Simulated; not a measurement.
Cost and result up the ladder for `COC1OC(OC2OC(C)c3ccccc32)c2ccccc21` (40 atoms). Charge 0, multiplicity 1. Geometry: r2SCAN-D4/def2-SVP.

```xyz
40

C    -0.094   -4.052    0.568
O    -0.557   -2.995    1.382
C     0.467   -2.335    2.058
O     1.366   -1.649    1.188
C     1.086   -0.255    1.160
O     0.342    0.119    0.026
C     1.099    0.075   -1.175
O     2.004    1.151   -1.274
C     1.458    2.205   -2.087
C     0.971    3.362   -1.224
C     0.352    1.530   -2.859
C    -0.442    1.991   -3.909
C    -1.437    1.143   -4.412
C    -1.642   -0.131   -3.863
C    -0.854   -0.583   -2.799
C     0.149    0.259   -2.321
C     0.246   -0.015    2.383
C    -0.207    1.177    2.943
C    -1.033    1.102    4.071
C    -1.410   -0.140    4.603
C    -0.967   -1.333    4.019
C    -0.126   -1.248    2.912
H    -0.977   -4.541    0.135
H     0.477   -4.797    1.158
H     0.554   -3.680   -0.245
H     1.085   -3.072    2.614
H     2.059    0.269    1.152
H     1.685   -0.863   -1.190
H     2.273    2.544   -2.754
H     0.165    3.015   -0.558
H     0.584    4.182   -1.849
H     1.799    3.750   -0.611
H    -0.296    2.988   -4.337
H    -2.064    1.479   -5.244
H    -2.430   -0.773   -4.268
H    -1.023   -1.564   -2.346
H     0.072    2.144    2.513
H    -1.395    2.021    4.540
H    -2.062   -0.175    5.480
H    -1.276   -2.303    4.420
```

The program on 2 threads of AMD EPYC 7R13 on a shared host and a share (18 GiB) of an NVIDIA H100 80GB HBM3. Times are rough, and most runs start from the orbitals of an earlier one. ωB97M-V/def2-TZVP serves as the yardstick here, not as an exact answer. Differences are given only for rows in sets of like size (and for xTB, whose basis is part of the method), since another set adds its own error. Binding counts from free atoms at the same level (C triplet, O triplet, H doublet; other spins of the atoms weren't run), without zero-point energy or a counterpoise term.

LC-ωPBE has ω = 0.4 bohr⁻¹. Correlated methods freeze 22 core orbitals. The rows differ in basis, and correlated rows in double-zeta sets carry the largest basis error. Single mean-field runs in def2-TZVP are fitted with def2-universal-jkfit.

Correlated methods converge slowly with the basis, most of all in double-zeta sets.

| level | functions | wall time | binding energy per atom (eV) | difference from ωB97M-V/def2-TZVP (eV) | remarks |
| --- | --- | --- | --- | --- | --- |
| PBE-D4/def2-SVP | 398 | 4.2 s | 5.17 | – | – |
| PBE0-D4/def2-SVP | 398 | 4.9 s | 5.06 | – | – |
| PBE0-D4/def2-TZVP | 790 | 5.5 s | 4.98 | 0.07 | – |
| MP2/def2-SVP | 398 | 7 s | 4.84 | – | restricted SCF unstable |
| PBE-D4/def2-TZVP | 790 | 7.5 s | 5.09 | 0.18 | – |
| BHLYP-D4/def2-TZVP | 790 | 8 s | 4.72 | -0.19 | – |
| LC-ωPBE/def2-TZVP | 790 | 8.5 s | 4.91 | 0.00 | – |
| r2SCAN-D4/def2-TZVP (with forces) | 790 | 9.5 s | 4.93 | 0.02 | – |
| ωB97M-V/def2-TZVP (with forces) | 790 | 16 s | 4.91 | 0.00 | – |
